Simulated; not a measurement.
Isolated molecules relaxed with PBE0-D4/def2-TZVP; ΔE leaves out vibrations. CCSD(T)/CBS is the MP2 limit (def2-TZVPP, def2-QZVPP) plus CCSD(T) − MP2 in def2-TZVPP, frozen cores. For Ge outer-core shells are correlated without core-valence functions, which leaves a few kJ/mol of doubt a bond. Scalar relativity is left out up to krypton.

Reaction (ligand exchange at a Zn–O bond): `[SiH3][O][ZnH]` + `[OH][GeH3]` → `[ZnH][O][GeH3]` + `O[SiH3]`

| species | CCSD(T)/CBS(def2) energy (Eh) |
| --- | --- |
| `[SiH3][O][ZnH]` | -2145.08513 |
| `[OH][GeH3]` | -2153.69723 |
| `[ZnH][O][GeH3]` | -3932.08723 |
| `O[SiH3]` | -366.69042 |

(1) Work out ΔE.

Largest T1 diagnostic among the species: 0.016.

Results:

(1) ΔE = (-3932.08723) + (-366.69042) − (-2145.08513) − (-2153.69723) = 0.00471 Eh = +12.4 kJ/mol.

From BLYP to BHLYP (50 % exact exchange), in def2-TZVPP and without D4, ΔE moves by +3.7 kJ/mol. In def2-TZVPP, CCSD(T) changes the Hartree–Fock value by −4.9 kJ/mol (the triples alone add −1.3 kJ/mol) and MP2 by −6.6 kJ/mol. Leaving LDA and LC-ωPBE aside and taking each functional with its dispersion term where it has one, the values, not all of them listed here, spread over 4.0 kJ/mol, from PBE-D4 to BHLYP-D4.

Wall times of runs on species here (6 to 7 atoms): PBE-D4/def2-TZVPP single point (4 runs), 0.4 to 1.9 s each; PBE0-D4/def2-TZVP vibrational analysis (4 runs), 11 to 86 s each. They ran on 2 to 4 threads of Intel Xeon 6975P-C or Intel Xeon Platinum 8488C (where recorded). Some hosts were shared with other jobs. The program was a development build.
